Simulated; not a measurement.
Species: Rg. Configuration: [Hg] 5f14 6p5 6d10 7s1 7d1 (a chosen configuration; the ground configuration is not known). Method: scalar-relativistic Kohn-Sham, PBE, spin-polarised, spherical densities, point nucleus; open shells are filled with parallel spins first (spin-orbit coupling, left out, can overturn this in heavy ions); computed with a radial shooting solver on a logarithmic mesh with Libxc functionals.

Local quantities along the radius. ELF = 1/(1 + alpha^2) is the electron localisation function; alpha = (tau - tau_W)/tau_unif compares the Pauli kinetic energy density with that of the uniform gas (summed over spins). tau is taken from the large components.

| r (bohr) | ELF | alpha |
|---|---|---|
| 0.0006412 | 1.000 | 0.01200 |
| 0.000919 | 1.000 | 0.01597 |
| 0.001307 | 1.000 | 0.02218 |
| 0.001858 | 0.999 | 0.03292 |
| 0.002663 | 0.997 | 0.05415 |
| 0.003787 | 0.990 | 0.09951 |
| 0.005385 | 0.957 | 0.2120 |
| 0.007718 | 0.784 | 0.5250 |
| 0.01097 | 0.425 | 1.163 |
| 0.0156 | 0.356 | 1.345 |
| 0.02237 | 0.635 | 0.7577 |
| 0.0318 | 0.752 | 0.5744 |
| 0.04558 | 0.482 | 1.036 |
| 0.06481 | 0.403 | 1.216 |
| 0.09216 | 0.692 | 0.6674 |
| 0.1321 | 0.423 | 1.167 |
| 0.1878 | 0.525 | 0.9509 |
| 0.2671 | 0.663 | 0.7131 |
| 0.3828 | 0.296 | 1.543 |
| 0.5443 | 0.652 | 0.7301 |
| 0.774 | 0.472 | 1.057 |
| 1.109 | 0.478 | 1.046 |
| 1.577 | 0.525 | 0.9520 |
| 2.243 | 0.410 | 1.201 |
| 3.215 | 0.161 | 2.284 |
| 4.571 | 0.006 | 13.42 |
| 6.5 | 0.028 | 5.843 |
| 9.316 | 0.087 | 3.235 |
| 13.25 | 0.051 | 4.297 |
| 18.84 | 0.006 | 12.61 |
| 27 | 0.000 | 110.2 |

On this mesh the ELF has minima near r = 0.013, 0.054, 0.16, 0.38, 0.93, 4.6 bohr, which separate the shells, and maxima near 0.032 (0.75), 0.092 (0.69), 0.22 (0.69), 0.54 (0.65), 1.3 (0.53).

Self-consistent cycle (total energy in hartree, residual of the potential): 1: -45922.03352, 2e+01; 2: -45925.79709, 1e+01; 3: -45922.88381, 2e+00; 4: -45921.82921, 2e-01; 5: -45921.83761, 2e-02; 6: -45921.84599, 7e-03; 7: -45921.84658, 7e-04; 8: -45921.84664, 1e-03; 9: -45921.84665, 2e-04; 10: -45921.84663, 6e-05; 11: -45921.84664, 1e-04; 12: -45921.84664, 6e-06; 13: -45921.84664, 4e-06; 14: -45921.84664, 9e-07; 15: -45921.84664, 4e-07; 16: -45921.84664, 2e-07; 17: -45921.84664, 6e-08; 18: -45921.84664, 2e-08.

The calculation behind this took 0.5 s of wall time on one thread (processor not recorded).
